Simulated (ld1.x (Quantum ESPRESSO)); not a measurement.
Pseudopotential generation for Tm (Z = 69): TM, revPBE, scalar-relativistic.

Input for ld1.x (Quantum ESPRESSO) 7.5:

```
&input
   title='Tm', zed=69., rel=1, dft='REVPBE', iswitch=3,
   config='[Xe] 4f13 5d0 6s1 6p0',
   nld=3, rlderiv=3.05, eminld=-6.0, emaxld=5.0, deld=0.02
 /
 &inputp
   pseudotype=2, tm=.true., lloc=1,
   nlcc=.true., rcore=0.95,
   file_pseudopw='Tm.UPF', file_wfcaegen='ae.wfc', file_wfcncgen='nc.wfc', file_beta='beta', file_chi='chi'
 /
3
5S  1  0   2.00   0.00  1.75  1.75  0.0
5D  3  2   0.00   0.00  2.80  2.80  0.0
5P  2  1   6.00   0.00  1.40  1.40  0.0
 &test
   configts(1)='5s2 5p6 5d0 6s1 6p0'
 /
```

Command:

```bash
ld1.x < Tm.in > Tm.out
```

Output (shortened: banner, matrices, multipoles, cross overlaps and the repeated all-electron block are left out):

```
Program LD1 v.7.5
     --------------------------- All-electron run ----------------------------

     Tm
     scalar relativistic calculation

     atomic number is 69.00
     dft =REVPBE   lsd =0 sic =0 latt =0  beta=0.20 tr2=1.0E-14
     Exchange-correlation= REVPBE
                           (   1   4   4   4   0   0   0)
     mesh =1269 r(mesh) = 101.07810 a.u. xmin = -7.00 dx = 0.01250
     1 Ry =  13.60569312 eV, c = 137.03599908

     n l     nl                  e(Ry)          e(Ha)          e(eV)
     1 0     1S 1( 2.00)     -4358.4763     -2179.2381    -59300.0905
     2 0     2S 1( 2.00)      -735.7429      -367.8715    -10010.2924
     2 1     2P 1( 6.00)      -649.5689      -324.7845     -8837.8353
     3 0     3S 1( 2.00)      -165.7311       -82.8656     -2254.8869
     3 1     3P 1( 6.00)      -139.6429       -69.8215     -1899.9385
     4 0     4S 1( 2.00)       -33.0385       -16.5192      -449.5117
     4 1     4P 1( 6.00)       -24.4695       -12.2347      -332.9239
     3 2     3D 1(10.00)      -107.4741       -53.7371     -1462.2601
     5 0     5S 1( 2.00)        -4.4149        -2.2074       -60.0671
     5 1     5P 1( 6.00)        -2.4681        -1.2340       -33.5799
     4 2     4D 1(10.00)       -13.0981        -6.5491      -178.2088
     4 3     4F 1(13.00)        -0.7118        -0.3559        -9.6851
     5 2     5D 1( 0.00)        -0.4745        -0.2373        -6.4562
     6 0     6S 1( 1.00)        -0.6639        -0.3319        -9.0323
     6 1     6P 1( 0.00)        -0.4001        -0.2000        -5.4434

     final scf error:  4.5E-15 reached in  30 iterations

     Etot =  -27135.124701 Ry,  -13567.562351 Ha, -369192.179543 eV

     Ekin =   29498.572947 Ry,   14749.286474 Ha,  401348.531085 eV
     Encl =  -66665.708079 Ry,  -33332.854039 Ha, -907033.165946 eV
     Eh   =   10602.663862 Ry,    5301.331931 Ha,  144256.590786 eV
     Exc  =    -570.653431 Ry,    -285.326716 Ha,   -7764.135468 eV

     normalization and overlap integrals

     s(1S/1S) =  1.000000  <r> =   0.0200  <r2> =    0.0005  r(max) =   0.0126
     s(2S/2S) =  1.000000  <r> =   0.0849  <r2> =    0.0085  r(max) =   0.0718
     s(2P/2P) =  1.000000  <r> =   0.0754  <r2> =    0.0069  r(max) =   0.0588
     s(3S/3S) =  1.000000  <r> =   0.2209  <r2> =    0.0558  r(max) =   0.2026
     s(3P/3P) =  1.000000  <r> =   0.2203  <r2> =    0.0562  r(max) =   0.2001
     s(4S/4S) =  1.000000  <r> =   0.4978  <r2> =    0.2798  r(max) =   0.4623
     s(4P/4P) =  1.000000  <r> =   0.5285  <r2> =    0.3178  r(max) =   0.4860
     s(3D/3D) =  1.000000  <r> =   0.1999  <r2> =    0.0469  r(max) =   0.1638
     s(5S/5S) =  1.000000  <r> =   1.2303  <r2> =    1.7063  r(max) =   1.0952
     s(5P/5P) =  1.000000  <r> =   1.4688  <r2> =    2.4613  r(max) =   1.2566
     s(4D/4D) =  1.000000  <r> =   0.5717  <r2> =    0.3796  r(max) =   0.4983
     s(4F/4F) =  1.000000  <r> =   0.8054  <r2> =    0.9005  r(max) =   0.4983
     s(5D/5D) =  1.000000  <r> =   2.8152  <r2> =    9.7300  r(max) =   1.9462
     s(6S/6S) =  1.000000  <r> =   3.6087  <r2> =   14.7108  r(max) =   3.1296
     s(6P/6P) =  1.000000  <r> =   4.7942  <r2> =   25.9686  r(max) =   4.1202

     ------------------------ End of All-electron run ------------------------

     --------------------- Generating NC pseudopotential ---------------------

      Generating local pot.: lloc=1, matching radius rcloc =   1.4000

      Computing core charge for nlcc:

       r > 0.95 : true rho core
       r < 0.95 : rho core = a sin(br)/r    a=  26.65  b=   2.74

      Integrated core pseudo-charge :  15.02

      Wfc   5S  rcut= 1.761  Using Troullier-Martins method

      Wfc   5D  rcut= 2.832  Using Troullier-Martins method

     ------------------- End of pseudopotential generation -------------------

     Computing logarithmic derivative in   3.03334
     Computing logarithmic derivative in   3.03334
     Computing the partial wave expansion
     R is outside the sphere for l=    0 j= 0.00
       no projector for channel:   1
     R is outside the sphere for l=    2 j= 0.00

     ---------------------- Testing the pseudopotential ----------------------

     Tm
     scalar relativistic calculation

     atomic number is 69.00   valence charge is 10.00
     dft =REVPBE   lsd =0 sic =0 latt =0  beta=0.20 tr2=1.0E-14
     mesh =1269 r(mesh) = 101.07810 xmin = -7.00 dx = 0.01250

     n l     nl             e AE (Ry)        e PS (Ry)    De AE-PS (Ry)
     1 0     5S   1( 2.00)       -4.41485       -4.41486        0.00000
     2 1     5P   1( 6.00)       -2.46808       -2.46810        0.00002
     3 2     5D   1( 0.00)       -0.47453       -0.47453       -0.00000
     2 0     6S   1( 1.00)       -0.66386       -0.68218        0.01832  !
     3 1     6P   1( 0.00)       -0.40008       -0.40075        0.00067

     eps = 8.6E-15  iter = 18

     Etot =  -27135.124701 Ry,  -13567.562351 Ha, -369192.179543 eV
     Etotps =   -97.244779 Ry,     -48.622390 Ha,   -1323.082626 eV

     Ekin =      19.770705 Ry,       9.885352 Ha,     268.994141 eV
     Encl =    -121.527376 Ry,     -60.763688 Ha,   -1653.464189 eV
     Ehrt =      46.315922 Ry,      23.157961 Ha,     630.160227 eV
     Ecxc =     -41.025558 Ry,     -20.512779 Ha,    -558.181154 eV
     (Ecc =     -28.031212 Ry,     -14.015606 Ha,    -381.384073 eV)
     Epseu=      -0.778472 Ry,      -0.389236 Ha,     -10.591651 eV

     ---------------------- End of pseudopotential test ----------------------
```

ld1.x takes every shell without a wave as core, so the model core holds the 6s electrons as well and exchange and correlation see them twice. This cancels in the reference configuration, but the file is broken for other ones, and its errors say nothing about a proper core correction.

Generation and configuration tests took about 2.5 s on one core of a shared server CPU.
